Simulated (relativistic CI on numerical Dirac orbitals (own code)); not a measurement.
## Calculated levels, Hs¹³⁺

Computed by Dirac-Coulomb-Breit CI, separate exchange-only KLI orbitals for each configuration, QED by a radiative potential, unscaled Slater integrals (own radial code, finite nucleus).

Configurations in the expansion (outside the closed core [Xe] 4f14): 5d10 5f9 6s2 6p6, 5d10 5f11 6s2 6p4, 5d10 5f10 6s2 6p5, 5d10 5f11 6p6, 5d10 5f10 6s 6p6, 5d10 5f11 6s 6p5, 5d10 5f10 6s2 6p4 7s, 5d10 5f10 6s 6p5 7s, 5d9 5f10 6s2 6p6, 5d10 5f10 6p6 7s, 5d10 5f9 6s 6p6 7s, 5d10 5f7 6s2 6p6 7s2. Levels of other configurations are missing.

```
No.      Configuration  Term     J  E (cm⁻¹)   %  Next component (%)  Lifetime (s)
 41  5d10 5f11 6s2 6p4   4I°  15/2   62539.6  31              30 6H°      1.17e-03
 42  5d10 5f11 6s2 6p4   4G°   5/2   62586.6  23              16 6H°      1.63e-03
 43  5d10 5f11 6s2 6p4   6G°  11/2   63104.4  27              22 4H°      7.30e-04
 44  5d10 5f11 6s2 6p4   6P°   7/2   63699.2  25              18 4D°      1.59e-03
 45  5d10 5f11 6s2 6p4   4G°   9/2   64326.5  22              17 2G°      8.31e-04
 46  5d10 5f11 6s2 6p4   2F°   7/2   64668.3  20              19 4F°      1.81e-03
 47  5d10 5f11 6s2 6p4   4L°  19/2   66183.0  52              28 2M°      7.93e-04
 48  5d10 5f11 6s2 6p4   4H°  13/2   66702.4  27              27 4I°      7.89e-04
 49  5d10 5f11 6s2 6p4   2H°  11/2   66828.9  25              16 4G°      1.85e-03
 50  5d10 5f11 6s2 6p4   2L°  17/2   67033.2  34              34 4K°      1.26e-03
 51  5d10 5f11 6s2 6p4   4G°   7/2   67222.8  17              17 4F°      1.12e-03
 52  5d10 5f11 6s2 6p4   4D°   5/2   67392.8  23              15 2F°      1.42e-03
 53  5d10 5f11 6s2 6p4   4F°   3/2   67898.6  28              16 2P°      2.66e-03
 54  5d10 5f11 6s2 6p4   4D°   7/2   68578.7  22              19 4F°      1.91e-03
 55  5d10 5f11 6s2 6p4   4D°   3/2   70497.8  36              21 4P°      1.06e-03
 56  5d10 5f11 6s2 6p4   4F°   5/2   70609.2  24              15 2D°      9.08e-04
 57  5d10 5f11 6s2 6p4   4K°  15/2   71750.8  23              23 2K°      6.69e-04
 58  5d10 5f11 6s2 6p4   2D°   3/2   71837.5  27              21 4P°      2.46e-03
 59  5d10 5f11 6s2 6p4   4G°  11/2   72817.9  27              17 2H°      1.07e-03
 60  5d10 5f11 6s2 6p4   4F°   9/2   73121.2  21              17 2H°      1.55e-03
 61  5d10 5f11 6s2 6p4   2H°  11/2   73604.4  29              22 4G°      1.26e-03
 62  5d10 5f11 6s2 6p4   6F°  11/2   74942.5  22              15 4G°      1.22e-03
 63  5d10 5f11 6s2 6p4   4F°   9/2   75721.6  23              13 4G°      1.14e-03
 64  5d10 5f11 6s2 6p4   4F°   7/2   76229.2  20              19 2G°      9.58e-04
 65  5d10 5f11 6s2 6p4   4P°   3/2   77132.1  19              18 4D°      1.35e-03
 66  5d10 5f11 6s2 6p4   4D°   1/2   77269.2  33              26 2P°      9.43e-04
 67  5d10 5f11 6s2 6p4   2H°   9/2   78356.5  18              16 2G°      9.84e-04
 68  5d10 5f11 6s2 6p4   2I°  13/2   78457.0  32              19 2K°      6.65e-04
 69  5d10 5f11 6s2 6p4   2F°   5/2   79058.0  21              20 2D°      1.22e-03
 70  5d10 5f11 6s2 6p4   2I°  13/2   79608.4  23              22 4I°      1.53e-03
```

Energies count from the lowest computed level; ° marks odd parity; lifetimes are radiative, by E1, M1, E2, M2 decay to levels of this space only.

The mean weight of the leading LS term, summed over parents, in these 30 levels is 26 %, and that of the leading jj configuration (from the same eigenvectors) 79 %, so jj coupling describes them better and the LS labels are nominal.

At this charge energies of transitions that change n are usually good to better than 1 %, and those within a shell (Δn = 0) to a few per cent. Terms inside the open d or f shell come out 10 to 20 % too wide with unscaled integrals. Levels and lines within the n = 5 or 6 shells can be off by up to 10 % or somewhat more, and those that change n by about 2 %, since core polarisation is missing. The computed lowest level isn't the tabulated ground level, which NIST ASD gives as 5f9 6H°15/2.

LS names give the leading component of a level, which can be under half, so a name can repeat, a term be missing and a line seem to break the LS rules.

The calculation behind this took 23 s (wall time) on one thread (processor not recorded).
